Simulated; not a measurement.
`[SiH3]/N=C\[SeH]` + `O=CO` → `O=CO[SiH3]` + `N=C[SeH]`  (ligand exchange at the Si–N bond)

Computed with an electronic-structure code on PBE0-D4/def2-TZVP structures; ΔE is electronic, products minus reactants. CBS: MP2 limit from def2 TZ/QZ plus the TZ coupled-cluster correction, frozen cores. This one scheme is used for every species. DFT in def2-TZVPP. B3LYP here is the variant with VWN-RPA as its local correlation; programs differ in this. For Se outer-core shells are correlated without core-valence functions, which leaves a few kJ/mol of doubt a bond. Scalar relativity is left out up to krypton. Each species was taken in one conformer, which may not be the lowest.

CCSD(T)/CBS gives -0.36 eV.

(1) Another level gave -0.21 eV. Which?
A. CCSD(T)/def2-TZVPP
B. r2SCAN/def2-TZVPP
C. B3LYP/def2-TZVPP
D. PBE-D4/def2-TZVPP

Largest T1 diagnostic among the species: 0.016.

Answers

(1) D. PBE-D4 -0.21, CCSD(T)/def2-TZVPP -0.37, r2SCAN -0.28, B3LYP -0.33 eV.

The D4 term adds +0.04 eV with B3LYP and +0.02 eV with PBE0; it sums over pairs of atoms, weighted by their polarisabilities, and B3LYP, whose exchange is more repulsive, gets the larger term. From PBE to PBE0 (25 % exact exchange), in def2-TZVPP and without D4, ΔE moves by −0.06 eV.

CCSD(T)/CBS has its own doubt, a few kJ/mol and more with outer-core shells, so smaller differences from it don't rank the levels.

Wall times of runs on species here (5 to 9 atoms): PBE-D4/def2-TZVPP single point (4 runs), 1.4 to 2.5 s each on 2 to 4 threads; PBE0-D4/def2-TZVP vibrational analysis (3 runs), 45 to 78 s each on 2 threads. They ran on various AMD EPYC and Arm Neoverse processors. The hosts were shared, and the program was a development build.
